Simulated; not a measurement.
Reactions of CH7FSi2, SMILES `F[SiH2]C[SiH3]`.

Program: an electronic-structure code. Geometries: PBE0-D4/def2-TZVP. ΔE: electronic, gas phase. CBS: MP2 limit from def2 TZ/QZ plus the TZ coupled-cluster correction, frozen cores. This one scheme is used for every species, atoms too. No spin–orbit coupling; open shells (•) take unrestricted orbitals. Spin–orbit coupling would lower the free atoms: a little for Cl. Elements past krypton have def2 core potentials. For Te outer-core shells are correlated without core-valence functions, so the limit isn't a true one: a few kJ/mol of doubt a bond, and 10 to 20 or more in all where bonds break to atoms. Each species was taken in one conformer, which may not be the lowest.

**Question.** Order these by ΔE at CCSD(T)/CBS, lowest first. (Estimate.)
A. `F[SiH2]C[SiH3]` + `N=C=O` → `O=C=N[SiH2]F` + `C[SiH3]`
B. `F[SiH2]C[SiH3]` + H₂Te → `F[SiH2]C[TeH]` + SiH₄
C. `F[SiH2]C[SiH3]` + Cl• → `F[SiH2]C[SiH2]`• + HCl
D. `F[SiH2]C[SiH3]` + `BCS` → `BCS[SiH2]F` + `C[SiH3]`
E. `F[SiH2]C[SiH3]` + `N[SiH](O)O` → `O[SiH](O)N[SiH2]F` + `C[SiH3]`
F. `F[SiH2]C[SiH3]` + `[OH][AlH2]` → `[AlH2][O]C[SiH3]` + `F[SiH3]`
G. `F[SiH2]C[SiH3]` + `O[SiH2][SiH2]Cl` → `[SiH3]C[SiH2]Cl` + `O[SiH2][SiH2]F`
H. `F[SiH2]C[SiH3]` + `N[SiH2]F` → `F[SiH2]NC[SiH3]` + `F[SiH3]`

**Answer.** A (-91.6 kJ/mol), E (-69.9 kJ/mol), D (-58.7 kJ/mol), C (-39.5 kJ/mol), G (+9.8 kJ/mol), B (+32.0 kJ/mol), H (+113.2 kJ/mol), F (+132.0 kJ/mol).

Largest T1 diagnostic: 0.018, for `N=C=O`.

Wall times of runs on species here (2 to 13 atoms): PBE0-D4/def2-TZVP relaxation (21 runs), 0.65 to 80 s each on 2 to 4 threads, plus one NVIDIA H100 GPU for one of the runs; PBE0-D4/def2-TZVP vibrational analysis (16 runs), 1.5 s to 3.6 min each on 2 to 4 threads. They ran on various AMD EPYC, Arm Neoverse and Intel Xeon processors (where recorded). Some hosts and some GPUs were shared, and the program was a development build.
